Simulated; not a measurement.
The numbers below are computed, except where a source is named.
Mean radius of the outermost occupied orbital (bohr) across the periodic table, ions of charge +2 in their NIST ground configurations, period by period with the f blocks last; some elements are not shown. Level of theory: scalar-relativistic Kohn-Sham, r2SCAN, spin-polarised, spherical densities, finite nucleus; open shells are filled with parallel spins first (spin-orbit coupling, left out, can overturn this in heavy ions); meta-GGA in the generalised Kohn-Sham scheme; Fermi nuclear charge, rms radius of each element as measured or else 0.836 A^(1/3) + 0.57 fm (a radial shooting solver on a logarithmic mesh with Libxc functionals).

Be 0.415(1s)  B 1.63(2s)  C 1.37(2s)  N 1.19(2s)  O 1.05(2s)  F 0.943(2s)  Ne 0.839(2s)
Mg 0.693(2s)  Al 2.20(3s)  Si 1.96(3s)  P 1.96(3p)  S 1.75(3p)  Cl 1.58(3p)  Ar 1.48(3p)
K 1.36(3p)  Ca 1.26(3p)  Sc 1.55(3d)  Ti 1.41(3d)  V 1.30(3d)  Cr 1.20(3d)  Mn 1.12(3d)  Fe 1.12(3d)  Co 1.05(3d)  Ni 0.980(3d)  Cu 0.924(3d)  Zn 0.875(3d)  Ga 2.07(4s)  Ge 1.94(4s)  As 2.13(4p)  Se 1.97(4p)  Br 1.83(4p)  Kr 1.74(4p)
Rb 1.64(4p)  Sr 1.55(4p)  Zr 1.98(4d)  Nb 1.83(4d)  Mo 1.70(4d)  Tc 1.59(4d)  Ru 1.54(4d)  Rh 1.45(4d)  Pd 1.37(4d)  Ag 1.31(4d)  Cd 1.25(4d)  In 2.33(5s)  Sn 2.22(5s)  Sb 2.48(5p)  Te 2.33(5p)  I 2.19(5p)  Xe 2.10(5p)
Cs 1.99(5p)  Ba 1.89(5p)  Lu 3.07(6s)  Hf 2.08(5d)  Ta 1.95(5d)  W 1.85(5d)  Re 1.75(5d)  Os 1.71(5d)  Ir 1.62(5d)  Pt 1.55(5d)  Au 1.49(5d)  Hg 1.43(5d)  Tl 2.25(6s)  Pb 2.16(6s)  Bi 2.59(6p)  Po 2.46(6p)  At 2.34(6p)  Rn 2.25(6p)
Fr 2.15(6p)  Ra 2.06(6p)  Lr 3.00(7s)  Rf 2.85(7s)  Db 2.72(7s)  Sg 2.61(7s)  Bh 2.52(7s)  Hs 2.44(7s)
La 2.56(5d)  Ce 1.80(5p)  Pr 1.76(5p)  Nd 1.73(5p)  Pm 1.70(5p)  Sm 1.67(5p)  Eu 1.65(5p)  Gd 2.30(5d)  Tb 1.58(5p)  Dy 1.55(5p)  Ho 1.52(5p)  Er 1.49(5p)  Tm 1.46(5p)  Yb 1.43(5p)
Ac 3.72(7s)  Th 2.83(6d)  Pa 2.76(6d)  U 1.85(6p)  Np 1.82(6p)  Pu 1.79(6p)  Am 1.76(6p)  Cm 1.72(6p)  Bk 1.69(6p)  Cf 1.66(6p)  Es 1.63(6p)  Fm 1.60(6p)  Md 1.57(6p)  No 1.55(6p)

Time and hardware: 103 timed runs behind this took 0.11 to 5.8 s of wall time each (median 0.29 s), on one thread (processor not recorded).
